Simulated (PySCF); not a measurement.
## XPS shifts beside NMR shieldings

Compound: C₇H₁₅P.
Atom-mapped SMILES: `[CH3:1][CH2:2][CH2:3][P:4]1[CH2:5][CH:6]([CH3:7])[CH2:8]1`

Binding energies: PySCF, delta-SCF UKS SCAN, pcX-2 on the ionised atom, pcseg-1 elsewhere, spin-free X2C. Shieldings: GIAO KT3/pcSseg-1, non-relativistic, same geometry.

| atom | C 1s (eV) |
| --- | --- |
| C1 | 290.48 |
| C2 | 290.46 |
| C3 | 290.06 |
| C5 | 289.90 |
| C6 | 290.51 |
| C7 | 290.41 |

**Question.** What are the absolute isotropic shieldings of these atoms?

**Answer.** 
```json
{"atom": "C5", "environment": "sp3 carbon bound to phosphorus", "C 1s (eV)": "289.90", "isotropic shielding (ppm)": "151.6"}
{"atom": "C3", "environment": "sp3 carbon bound to phosphorus", "C 1s (eV)": "290.06", "isotropic shielding (ppm)": "147.7"}
{"atom": "C7", "environment": "methyl carbon", "C 1s (eV)": "290.41", "isotropic shielding (ppm)": "155.3"}
{"atom": "C2", "environment": "chain CH2 carbon", "C 1s (eV)": "290.46", "isotropic shielding (ppm)": "157.1"}
{"atom": "C1", "environment": "methyl carbon", "C 1s (eV)": "290.48", "isotropic shielding (ppm)": "162.6"}
{"atom": "C6", "environment": "four-membered-ring carbon", "C 1s (eV)": "290.51", "isotropic shielding (ppm)": "141.7"}
```

Over these 6 sites the two quantities correlate at r = 0.22. By binding energy: C5 < C3 < C7 ≈ C2 ≈ C1 ≈ C6. By shielding: C6 < C3 < C5 < C7 < C2 < C1.

Of atoms equivalent by bonding only the ionised one is listed; its partners' own values can differ in this conformer. Isolated species at its PBE0-D3(BJ)/def2-SVP geometry (one conformer only).

Shape of the structure used: `[CH3:1][CH2:2][CH2:3][P:4]1[CH2:5][CH:6]([CH3:7])[CH2:8]1`: C1–C2–C3–P4 177°, C2–C3–P4–C5 162°.

Cost: of two timed runs behind this (inputs of 23 atoms), the shorter needed 56 s of wall time and the longer 2.7 min, on one thread of Arm Neoverse V1. For example: KT3/pcSseg-1 NMR shielding, 56 s. The hosts were shared, so the times are rough.
